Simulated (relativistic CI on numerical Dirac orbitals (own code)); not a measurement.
What each ingredient does to the levels of Bk⁶⁸⁺

Base calculation: Dirac-Coulomb-Breit CI, KLI orbitals optimised for each configuration, QED by a radiative potential, unscaled Slater integrals.

CI space (outside the closed core [Ar]): 3d¹⁰4s, 3d¹⁰4p, 3d¹⁰4d, 3d¹⁰4f, 3d¹⁰5s, 3d¹⁰5p, 3d¹⁰5d, 3d¹⁰5f, 3d¹⁰5g, 3d⁹4s², 3d¹⁰6s, 3d¹⁰6p, 3d¹⁰6d, 3d⁹4s4p, 3d¹⁰6f, 3d¹⁰7s, 3d⁹4s4d, 3d¹⁰8s, 3d⁹4s4f, 3d⁹4s5s, 3d⁹4s5p, 3d⁹4s5d, 3d⁹4s5f. Double excitations out of closed p, d and f shells are left out; levels of such configurations are missing from the list, as are those of other unlisted configurations, and high levels can miss mixing partners.

Variants: (1) one mean potential for all configurations. Shifts of the energy above 3d¹⁰4s ²S1/2, in eV, for the lowest level and the first level of each name with at least 55 % of one term (blank where a level changes its place among those of its configuration and J or its character, or is not in the variant):

| Level | Base | Δ(1) |
| --- | --- | --- |
| 3d¹⁰4s ²S1/2 | 0.00 | 0.00 |
| 3d¹⁰4p ²P°1/2 | 161.74 | +0.05 |
| 3d¹⁰4p ²P°3/2 | 592.96 | +0.05 |
| 3d¹⁰4d ²D3/2 | 823.07 | -0.04 |
| 3d¹⁰4d ²D5/2 | 909.47 | -0.04 |
| 3d¹⁰4f ²F°5/2 | 1148.35 | -0.35 |
| 3d¹⁰4f ²F°7/2 | 1174.79 | -0.35 |
| 3d¹⁰5s ²S1/2 | 2130.69 | -0.46 |
| 3d¹⁰5p ²P°1/2 | 2210.17 | -0.39 |
| 3d¹⁰5p ²P°3/2 | 2415.83 | -0.41 |
| 3d¹⁰5d ²D3/2 | 2527.13 | -0.46 |
| 3d¹⁰5d ²D5/2 | 2569.67 | -0.46 |
| 3d¹⁰5f ²F°5/2 | 2676.91 | -0.59 |
| 3d¹⁰5f ²F°7/2 | 2691.61 | -0.59 |
| 3d¹⁰5g ²G7/2 | 2750.73 | -0.76 |
| 3d¹⁰5g ²G9/2 | 2757.34 | -0.75 |
| 3d⁹4s² ²D5/2 | 3001.84 | -0.65 |
| 3d¹⁰6s ²S1/2 | 3202.51 | -0.56 |
| 3d⁹4s² ²D3/2 | 3243.47 | -0.18 |
| 3d¹⁰6p ²P°1/2 | 3246.95 | -0.47 |
| 3d¹⁰6p ²P°3/2 | 3360.99 | -0.52 |
| 3d⁹4s4p ⁴F°3/2 | 3383.39 | -0.30 |

At this charge energies of transitions that change n are usually good to better than 1 %, and those within a shell (Δn = 0) to a few per cent.

Ionisation energy from the two ground configurations alone: base 5362.58 eV. The NIST ASD value (theoretical) is 5360 eV.

LS names give the leading component of a level, which can be under half, so a name can repeat, a term be missing and a line seem to break the LS rules.

Cost: of two timed runs behind this, the shorter took 1.2 s of wall time and the longer 1.9 s, on one thread of AMD EPYC 7R43 (Zen 3). The hosts were shared, so the times are rough.
